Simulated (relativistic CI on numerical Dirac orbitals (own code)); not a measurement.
# Slater and spin-orbit integrals, Es63+

Computed by Dirac-Coulomb-Breit CI, orbitals from a KLI potential per configuration, model QED, unscaled Slater integrals (own radial code, finite nucleus).

Slater integrals F^k, G^k are unscaled and averaged over j, outside the closed core [Ar] 3d10; ζ comes from projecting the Hamiltonian with its Breit term on Σ l·s of the shell.

- 4s2 4p5 4d: ζ(4p) = 2.4407e+06, F^2(4p,4d) = 362830, G^1(4p,4d) = 443560, G^3(4p,4d) = 285060, ζ(4d) = 287190 cm⁻¹; <r>(4p) = 0.2725, <r^2>(4p) = 0.08457, <r>(4d) = 0.2719, <r^2>(4d) = 0.08474 (bohr units).
- 4s2 4p5 4f: ζ(4p) = 2.4359e+06, F^2(4p,4f) = 372640, G^2(4p,4f) = 275870, G^4(4p,4f) = 207340, ζ(4f) = 62417 cm⁻¹; <r>(4p) = 0.2727, <r^2>(4p) = 0.08465, <r>(4f) = 0.2475, <r^2>(4f) = 0.06888 (bohr units).
- 4s 4p6 4d: G^2(4s,4d) = 361640, ζ(4d) = 288150 cm⁻¹; <r>(4s) = 0.2599, <r^2>(4s) = 0.07629, <r>(4d) = 0.2719, <r^2>(4d) = 0.08474 (bohr units).

Averages of the first 10 configurations, taken without configuration mixing, which lowers the lowest level and can move excited configurations by several eV; other configurations of the list can lie among them:

| Configuration | Parity | States | Average energy above the lowest level (eV) |
| --- | --- | --- | --- |
| 4s2 4p6 | even | 1 | 0.3 |
| 4s2 4p5 4d | odd | 60 | 459.0 |
| 4s2 4p5 4f | even | 84 | 805.2 |
| 4s 4p6 4d | even | 20 | 956.6 |
| 4s 4p6 4f | odd | 28 | 1303.0 |
| 4s2 4p5 5s | odd | 12 | 1630.8 |
| 4p6 4d 4f | odd | 140 | 2263.0 |
| 4p6 4d2 | even | 45 | 1920.0 |
| 4p5 4d3 | odd | 720 | 2374.1 |
| 4p5 4d2 4f | even | 3780 | 2713.6 |

Run time: the run behind this took 1 s of wall time on one thread of Intel Xeon 6975P-C (Granite Rapids). The host was shared with other jobs.
